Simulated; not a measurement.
Ti(C5H4Me)Br3 (C6H7Br3Ti). Charge 0, multiplicity 1. Geometry r2SCAN-D4/def2-SVP.

```tsv
atom	x (Å)	y (Å)	z (Å)
Ti1	-0.2791	-0.9405	-1.0960
C2	-0.1468	0.5137	0.7566
C3	-1.3305	0.7101	1.6458
C4	0.8736	-0.4722	0.9070
C5	1.7908	-0.3412	-0.1648
C6	1.3566	0.7398	-0.9823
C7	0.1732	1.2685	-0.4113
H8	-2.1736	1.1494	1.0933
H9	-1.0766	1.3935	2.4743
H10	-1.6611	-0.2427	2.0850
H11	0.9087	-1.2283	1.6908
H12	2.6494	-0.9842	-0.3595
H13	1.8249	1.0664	-1.9110
H14	-0.4260	2.0827	-0.8179
Br15	-2.2489	0.0019	-2.0451
Br16	-1.1018	-2.8366	0.0867
Br17	0.8673	-1.8802	-2.9517
```

Single mean-field runs in def2-TZVP are fitted with def2-universal-jkfit.

**Question.** Estimate the orbital energies around the gap (eV) with LDA (SPW92)/def2-TZVP, PBE-D4/def2-SVP, PBE-D4/def2-TZVP, r2SCANh-D4/def2-TZVP, PBE0-D4/def2-SVP.

**Answer.** 
```csv
orbital,LDA (SPW92)/def2-TZVP,PBE-D4/def2-SVP,PBE-D4/def2-TZVP,r2SCANh-D4/def2-TZVP,PBE0-D4/def2-SVP
HOMO−9,-8.38,-8.12,-8.20,-9.06,-9.51
HOMO−8,-8.38,-8.12,-8.20,-9.06,-9.50
HOMO−7,-8.14,-7.83,-7.93,-8.70,-9.17
HOMO−6,-8.10,-7.77,-7.90,-8.67,-9.10
HOMO−5,-7.87,-7.54,-7.66,-8.43,-8.85
HOMO−4,-7.86,-7.51,-7.65,-8.42,-8.82
HOMO−3,-7.61,-7.31,-7.42,-8.18,-8.62
HOMO−2,-6.95,-6.61,-6.77,-7.49,-7.80
HOMO−1,-6.58,-6.29,-6.40,-7.07,-7.45
HOMO,-6.55,-6.27,-6.37,-7.02,-7.42
LUMO,-4.03,-3.72,-3.79,-3.47,-3.00
LUMO+1,-4.02,-3.72,-3.79,-3.46,-2.99
LUMO+2,-3.86,-3.54,-3.61,-3.22,-2.74
LUMO+3,-2.52,-2.25,-2.33,-2.05,-1.61
LUMO+4,-2.47,-2.21,-2.28,-2.01,-1.58
LUMO+5,-0.64,-0.27,-0.41,0.15,0.49
```

Cost: 5 timed runs behind this (inputs of 17 atoms) needed 5.5 to 18 s of wall time each (median 8.5 s), on 2 threads of AMD EPYC 7R13, plus one NVIDIA H100 GPU for 3 of the runs. Among them: PBE-D4/def2-TZVP single point, 6.5 s on one NVIDIA H100 GPU, with 2 threads; PBE0-D4/def2-SVP single point, 18 s on 2 threads. Each time covers all that its run computed. The hosts and some GPUs were shared with other jobs. The program was a development build.
